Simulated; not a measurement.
`C[O][Ga]([F])[F]`, relaxed with RKS PBE0-D4/def2-TZVP in the Gaussian-basis code of the program from a GFN2-xTB geometry. The force threshold is 0.005 eV/Å; the program also tests the step.

Total charge 0; spin multiplicity 1.

Start:

```xyz
8

C     0.613   -0.147   -1.123
O     0.174   -0.770    0.079
Ga   -0.705    0.036    1.373
F    -1.119    1.731    1.195
F    -1.155   -0.849    2.795
H     0.225   -0.735   -1.958
H     1.705   -0.151   -1.135
H     0.261    0.885   -1.226
```

| step | energy (eV) | largest force (eV/Å) | largest move (Å) |
| --- | --- | --- | --- |
| 1 | -60935.5627 | 0.325 | 0.000 |
| 2 | -60935.5754 | 0.163 | 0.022 |
| 3 | -60935.5774 | 0.140 | 0.039 |
| 4 | -60935.5810 | 0.026 | 0.030 |
| 5 | -60935.5810 | 0.019 | 0.006 |
| 6 | -60935.5811 | 0.002 | 0.007 |
| 7 | -60935.5811 | 0.012 | 0.007 |
| 8 | -60935.5811 | 0.014 | 0.007 |
| 9 | -60935.5811 | 0.012 | 0.012 |
| 10 (rejected) | -60935.5811 | 0.011 | 0.006 |
| 11 | -60935.5811 | 0.005 | 0.003 |
| 12 | -60935.5811 | 0.003 | 0.009 |

End:

```xyz
8

C     0.614   -0.151   -1.106
O     0.217   -0.796    0.092
Ga   -0.692    0.023    1.343
F    -1.163    1.690    1.179
F    -1.160   -0.793    2.794
H     0.189   -0.688   -1.958
H     1.704   -0.180   -1.183
H     0.292    0.894   -1.161
```

Run time 2 min (4 threads of a server CPU on a shared host); peak host memory 0.5 GiB.
